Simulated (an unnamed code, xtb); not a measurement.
Final energies of C2H7FSi (drawn as C[C@@H](F)[SiH3]), multiplicity 1 in kcal/mol relative to the start "positions of C2 and Si4 exchanged", each level at its own relaxed geometry (xtb for GFN2-xTB, else the unnamed code in def2-TZVP; correlated levels with the program's default frozen cores; the unnamed code runs restricted). A few starts can't show that the lowest structure is among them.

MP2 started from a stationary point reached with B3LYP (VWN5)/def2-TZVP, and so inherits that basin.

The structure taken as zero, at frozen-core MP2/def2-TZVP:

```xyz
11

C     -1.3626     0.6058     0.5220
C      1.5555    -0.0226    -0.2754
F     -0.6748    -0.9383    -1.7301
Si    -0.1976    -0.6376    -0.2207
H     -1.0942     0.8080     1.5616
H     -2.3901     0.2383     0.5061
H     -1.3309     1.5503    -0.0246
H     -0.2743    -1.9213     0.5103
H      1.9295     0.1571     0.7353
H      1.6271     0.9132    -0.8330
H      2.2123    -0.7528    -0.7513
```
Charge 0, spin multiplicity 1.

```csv
start,ends at MP2 as,GFN2-xTB,PBE,B3LYP (VWN5),MP2
positions of C2 and Si4 exchanged,C[SiH](C)F (Cs),0.0,0.0,0.0,0.0
"every atom displaced at random, sigma 0.10 A",same bonds (C1),38.3,65.3,67.3,(withheld)
```

Question: Estimate the withheld MP2 energies.

Answer: 
- every atom displaced at random, sigma 0.10 A, MP2: 72.2
